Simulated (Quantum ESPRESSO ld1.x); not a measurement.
All-electron atom: the polonium anion Po- in [Hg] 6p5. All-electron calculation, scalar-relativistic Kohn-Sham, Slater X-alpha with alpha = 1, spin-unpolarised, spherical densities, point nucleus. Program: ld1.x of Quantum ESPRESSO 7.5.

Radial electron density D(r) = 4 pi r^2 rho(r):

```
   r/bohr * D(r) (the largest magnitude, 160, reaches the edge; | marks zero)
0.0006955 |  *
0.0009502 |    *
 0.001288 |      *
 0.001759 |         *
 0.002384 |              *
 0.003257 |                    *
 0.004415 |                           *
 0.006031 |                                  *
 0.008174 |                                       *
  0.01117 |                                        *
  0.01513 |                                     *
  0.02051 |                                   *
  0.02802 |                                        *
  0.03798 |                                                   *
  0.05188 |                                                      *
  0.07031 |                                              *
  0.09606 |                                            *
   0.1302 |                                                   *
   0.1778 |                                         *
    0.241 |                             *
   0.3293 |                                   *
   0.4463 |                         *
   0.6097 |            *
   0.8263 |         *
    1.129 |     *
     1.53 |  *
     2.09 |*
    2.833 |*
     3.87 *
    5.245 *
    7.165 *
     9.71 *
```

D(r) has 4 maxima, at r = 0.0101, 0.0479, 0.132, 0.337 bohr, and minima at 0.0199, 0.0852, 0.239 bohr, inside which lie 1.87, 10.99, 30.09 electrons.

Time and hardware: the calculation behind this took 0.79 s of wall time on one thread (processor not recorded).
